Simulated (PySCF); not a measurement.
The vertical singlet excitations below were computed for one of the candidates. Method: TDDFT B3LYP/def2-SVPD, vertical, gas phase, core orbitals frozen in the response in PySCF. Geometries: GFN2-xTB, one conformer each.

```
state  ν̃ (cm⁻¹)       f  main configurations (H = HOMO, L = LUMO)
   S1      40180  0.0031                                 H→L (93%)
   S2      42330  0.0028                               H-1→L (85%)
   S3      47060   0.037                  H-3→L (62%), H-2→L (26%)
   S4      49110   0.017                               H→L+1 (97%)
   S5      50500   0.234                  H-2→L (54%), H-3→L (34%)
   S6      52230   0.023                               H-4→L (91%)
   S7      54790  0.0075                               H→L+2 (79%)
   S8      55670  0.0035              H-1→L+1 (65%), H-2→L+1 (19%)
```

Triplets computed (Tamm–Dancoff): 4.01, 4.68, 4.98 eV.

Orbital energies (eV): HOMO-3 -8.19, HOMO-2 -7.76, HOMO-1 -7.67, HOMO -7.14, LUMO -1.32, LUMO+1 0.03, LUMO+2 0.42.

**Question.** Which candidate is it? All have the formula C3H11NOSi2.
A. `C=C(C)[SiH2]N[SiH2]O`
B. `CO[SiH2]/C=C\[SiH2]N`
C. `CN[SiH2]C(=O)[SiH2]C`
D. `N[Si@@H](O[SiH3])C1CC1`

**Answer.** B. Its S1 lies at 4.98 eV; the nearest of the others has S1 at 5.85 eV. S1 is HOMO→LUMO (93%). Löwdin shares by element: HOMO nitrogen 59%, hydrogen 15% or more, silicon 14% or more; LUMO carbon 59% or more, silicon 21% (atoms not listed hold the other 20%). At the same level the other candidates give, for their lowest levels:
- `CN[SiH2]C(=O)[SiH2]C`: 2.22 eV (f 0.001); 4.17 eV (f 0.015); 4.79 eV (f 0.005); 5.13 eV (f 0.017); 5.67 eV (f 0.066); T1 1.62 eV; HOMO -5.72, LUMO -1.99 eV
- `N[Si@@H](O[SiH3])C1CC1`: 6.25 eV (f 0.020); 6.60 eV (f 0.011); 6.99 eV (f 0.006); 7.14 eV (f 0.002); 7.30 eV (f 0.002); T1 6.01 eV; HOMO -7.17, LUMO -0.01 eV
- `C=C(C)[SiH2]N[SiH2]O`: 5.85 eV (f 0.006); 6.10 eV (f 0.005); 6.33 eV (f 0.009); 6.62 eV (f 0.002); 6.71 eV (f 0.006); T1 4.34 eV; HOMO -7.17, LUMO -0.48 eV

Shape of the structure used: `[CH3:1][O:2][SiH2:3]/[CH:4]=[CH:5]\[SiH2:6][NH2:7]`: C1–O2–Si3–C4 -57°, O2–Si3–C4–C5 -43°, C4–C5–Si6–N7 -177°, H–N7–Si6–C5 49°, H–N7–Si6–C5 -175°.

Cost: 4 timed runs behind this (TDDFT B3LYP/def2-SVPD; inputs of 18 atoms) needed 52 to 99 s of wall time each, on one thread of Arm Neoverse N1 or Intel Xeon Platinum 8259CL. The hosts were shared with other jobs, which can slow a run.
